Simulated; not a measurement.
Reactions of `BC(O)OC`.

Computed with an electronic-structure code on PBE0-D4/def2-TZVP structures; ΔE is electronic, products minus reactants. CCSD(T)/CBS adds triple-zeta CCSD(T) − MP2 to the extrapolated MP2 energy (def2 sets, frozen cores). This one scheme is used for every species, atoms too. Open shells (•) are unrestricted, without spin–orbit coupling. Spin–orbit coupling would lower the free atoms: a little for B, C, O. Each species was taken in one conformer, which may not be the lowest. Close contacts that the SMILES don't draw, and that count in the energies: O···B 1.65 Å in `BC(O)OC`; O···B 1.68 Å in `BCO`; O···B 1.66 Å in `BC(O)O`.

Problem. Order these by ΔE at CCSD(T)/CBS, lowest first. (Estimate.)
A. `BC(O)OC` + `CBF` → `BCBF` + `COCO`
B. `BC(O)OC` → B• + 2 C• + 7 H• + 2 O•
C. `BC(O)OC` + H₂ → `BCOC` + H₂O
D. `BC(O)OC` + H₂ → `BCO` + CH₃OH
E. `BC(O)OC` → `CB(O)CO`
F. `BC(O)OC` + `N[SiH](F)BCl` → `B[SiH](F)BCl` + `COC(N)O`
G. `BC(O)OC` + H₂O → `BO` + `COCO`
H. `BC(O)OC` + `[OH][AlH][Cl]` → `C[O][AlH][Cl]` + `BC(O)O`

Solution. E (-67.5 kcal/mol), G (-34.7 kcal/mol), C (-18.2 kcal/mol), D (-13.3 kcal/mol), A (-4.8 kcal/mol), H (+5.1 kcal/mol), F (+27.6 kcal/mol), B (+1072.3 kcal/mol).

Largest T1 diagnostic: 0.014, for B•.

Wall-clock times of runs on species here (2 to 12 atoms): PBE0-D4/def2-TZVP relaxation (17 runs), 0.15 to 65 s each; PBE0-D4/def2-TZVP vibrational analysis (13 runs), 0.15 s to 2.5 min each. They ran on 2 to 4 threads of various AMD EPYC, Arm Neoverse and Intel Xeon processors (where recorded). Some hosts were shared, and the program was a development build.
